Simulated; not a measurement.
Reactions of `C[CH2][In]([OH])[OH]`.

Computed with an electronic-structure code on PBE0-D4/def2-TZVP structures; ΔE is electronic, products minus reactants. CCSD(T)/CBS is the MP2 limit (def2-TZVPP, def2-QZVPP) plus CCSD(T) − MP2 in def2-TZVPP, frozen cores. This one scheme is used for every species. Functionals use def2-TZVPP. Triplets are unrestricted, without spin–orbit coupling. Elements past krypton have def2 core potentials. For Br, In outer-core shells are correlated without core-valence functions, which leaves a few kJ/mol of doubt a bond. Scalar relativity is left out up to krypton. Each species was taken in one conformer, which may not be the lowest.

```
                                                             reaction  PBE0-D4 (kcal/mol)
           `C[CH2][In]([OH])[OH]` + HBr → `[OH][In]([OH])[Br]` + `CC`               -36.3
   `C[CH2][In]([OH])[OH]` → `[CH2]` (triplet) + `[CH3][In]([OH])[OH]`                99.7
  `C[CH2][In]([OH])[OH]` + `CNBF` → `CN(C)BF` + `[CH3][In]([OH])[OH]`                 1.3
`C[CH2][In]([OH])[OH]` + `O[SiH3]` → `[OH][In]([OH])[O][SiH3]` + `CC`               -12.0
            `C[CH2][In]([OH])[OH]` + H₂ → `[CH3][In]([OH])[OH]` + CH₄               -20.3
         `C[CH2][In]([OH])[OH]` + `FBS` → `CCB(F)S` + `[OH][InH][OH]`                -8.3
                 `C[CH2][In]([OH])[OH]` + H₂ → `[OH][InH][OH]` + `CC`               -12.0
        `C[CH2][In]([OH])[OH]` + `CNBO` → `C[CH2][InH][OH]` + `OBNCO`                22.0
           `C[CH2][In]([OH])[OH]` + `CCS` → `CCSCC` + `[OH][InH][OH]`                 2.8
           `C[CH2][In]([OH])[OH]` + HCl → `[OH][In]([OH])[Cl]` + `CC`               -31.4
```

(1) Give the CCSD(T)/CBS values in the same order. (Estimate.)

Largest T1 diagnostic: 0.017, for `[OH][InH][OH]`.

Results:

(1) The program gave: -35.2, 100.6, 1.5, -13.6, -19.7, -5.8, -9.7, 25.8, 4.7, -30.1 kcal/mol.

Wall-clock times of runs on species here (2 to 15 atoms): PBE0-D4/def2-TZVPP single point (22 runs), 0.05 to 4.3 s each; PBE0-D4/def2-TZVP vibrational analysis (19 runs), 0.15 s to 3.6 min each. They ran on 2 to 4 threads of various AMD EPYC, Arm Neoverse and Intel Xeon processors (where recorded). Some hosts were shared, and the program was a development build.
